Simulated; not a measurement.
Coulomb parameter of the 4d shell of neutral palladium in the model configuration [Kr] 4d8.5 5s1.5, as a second difference U = [E(n + 0.5) + E(n - 0.5) - 2 E(n)] / (0.5)^2 with all orbitals relaxed. "Bare": the charge of the atom changes with n. "Screened": the 5s shell takes up the change at fixed total charge, which measures U(4d,4d) + U(5s,5s) - 2 U(4d,5s). Method: scalar-relativistic Kohn-Sham, r2SCAN, spin-unpolarised, spherical densities, finite nucleus; meta-GGA in the generalised Kohn-Sham scheme; Fermi nuclear charge, rms radius 4.5318 fm; computed with a radial shooting solver on a logarithmic mesh with Libxc functionals. Estimate both.

Answer. U(bare) = 10.496 eV, U(screened by 5s) = 1.743 eV, against the Slater integral F0(4d,4d) = 17.147 eV with frozen orbitals. The step up makes a negative ion, whose loosely bound charge lowers the bare value.

Cost: 5 timed runs behind this took 0.1 to 0.11 s of wall time each (median 0.1 s), on one thread of Arm Neoverse V2. The hosts were shared with other jobs.
